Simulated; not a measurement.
A set of 12 reactions (ligand exchange), with CCSD(T)/CBS values in kJ/mol:

```
                                                             reaction      ΔE
                                   `CCB(F)F` + HBr → `CCB(F)Br` + H–F    68.4
                          `B[SiH2]CN` + `CCO` → `B[SiH2]OCC` + CH₃NH₂  -101.1
                      `[F][Zn][Br]` + `CNC` → `C[N](C)[Zn][Br]` + H–F    60.0
                   `C[SiH2]SS` + `O=C[SeH]` → `C[SiH2][Se]C=O` + `SS`    -2.0
                  `C[SiH](F)[SiH2]O` + H–F → `C[SiH](F)[SiH2]F` + H₂O   -41.8
`[CH3][Ta](=[O])([OH])[OH]` + NH₃ → `[NH2][Ta](=[O])([OH])[OH]` + CH₄   -87.7
         `[BH2][Al]([CH3])[NH2]` + HCl → `[CH3][Al]([NH2])[Cl]` + BH₃  -202.8
         `C[SiH](O)O[SiH](O)O` + CH₃SH → `CS[SiH](O)O` + `C[SiH](O)O`    76.3
     `[F][Sc]([Cl])[O][SiH3]` + HCl → `[SiH3][O][Sc]([Cl])[Cl]` + H–F     2.7
                           `[F][Zn][Br]` + HBr → `[Br][Zn][Br]` + H–F   -84.8
                                   `O=BCl` + `O=BO` → `O=BOB=O` + HCl    -1.7
         `[CH3][Ga]([CH3])[TeH]` + H–F → `[CH3][Ga]([CH3])[F]` + H₂Te    23.5
```

Calculated with an electronic-structure code (gas phase, PBE0-D4/def2-TZVP geometries, no zero-point term in ΔE). CCSD(T)/CBS is the MP2 limit (def2-TZVPP, def2-QZVPP) plus CCSD(T) − MP2 in def2-TZVPP, frozen cores. This one scheme is used for every species. Functionals use def2-TZVPP. B3LYP here is the variant with VWN-RPA as its local correlation; programs differ in this. Elements past krypton have def2 core potentials. For Br, Ga, Sc, Se, Ta, Te outer-core shells are correlated without core-valence functions, which leaves a few kJ/mol of doubt a bond. Scalar relativity is left out up to krypton. Each species was taken in one conformer, which may not be the lowest.

(1) Give the mean, mean absolute and largest difference (level minus CCSD(T)/CBS, kJ/mol) for: r2SCAN-D4, B3LYP-D4, ωB97M-V, PBE, PBE0, B3LYP, HF/def2-TZVPP, CCSD/def2-TZVPP, CCSD(T)/def2-TZVPP, MP2/def2-QZVPP, SCS-MP2/def2-QZVPP, HF/CBS(def2), MP2/CBS(def2), CCSD/CBS(def2). (An estimate is asked.)

The largest T1 diagnostic in the set is 0.020, for `[CH3][Ta](=[O])([OH])[OH]` (customary mark 0.02).

CCSD(T)/CBS is a level of theory with its own doubt, and the functionals carry their triple-zeta basis error, so these figures describe this set and don't rank the functionals.

Answers

(1) The program gave:
| level | mean | mean absolute | largest |
| --- | --- | --- | --- |
| r2SCAN-D4 | 0.7 | 4.7 | -13.6 |
| B3LYP-D4 | 0.6 | 5.3 | -13.3 |
| ωB97M-V | 0.9 | 4.3 | -15.5 |
| PBE | 3.0 | 8.2 | -18.2 |
| PBE0 | 1.4 | 4.6 | -10.7 |
| B3LYP | 1.2 | 7.9 | -24.2 |
| HF/def2-TZVPP | -1.7 | 14.7 | 29.0 |
| CCSD/def2-TZVPP | 1.0 | 4.0 | -11.4 |
| CCSD(T)/def2-TZVPP | 1.0 | 3.5 | -8.3 |
| MP2/def2-QZVPP | -2.0 | 3.9 | -11.6 |
| SCS-MP2/def2-QZVPP | -1.0 | 3.6 | -9.6 |
| HF/CBS(def2) | -0.9 | 15.7 | 35.8 |
| MP2/CBS(def2) | -2.6 | 5.2 | -12.9 |
| CCSD/CBS(def2) | 0.1 | 2.2 | 5.2 |

Wall-clock times of runs on species here (2 to 15 atoms): PBE0-D4/def2-TZVPP single point (39 runs), 0.15 to 9.1 s each on 2 to 4 threads, plus one NVIDIA H100 GPU for 2 of the runs; CCSD(T)/def2-QZVPP single point (12 runs), 0.75 to 21 s each on 2 to 4 threads, plus one NVIDIA H100 GPU for one of the runs; PBE0-D4/def2-TZVP relaxation (39 runs), 0.65 s to 1.7 min each on 2 to 4 threads, plus one NVIDIA H100 GPU for 3 of the runs; PBE0-D4/def2-TZVP vibrational analysis (36 runs), 0.8 s to 11 min each on 2 to 4 threads, plus one NVIDIA H100 GPU for 2 of the runs. They ran on various AMD EPYC, Arm Neoverse and Intel Xeon processors (where recorded). Some hosts and some GPUs were shared with other jobs. The program was a development build.
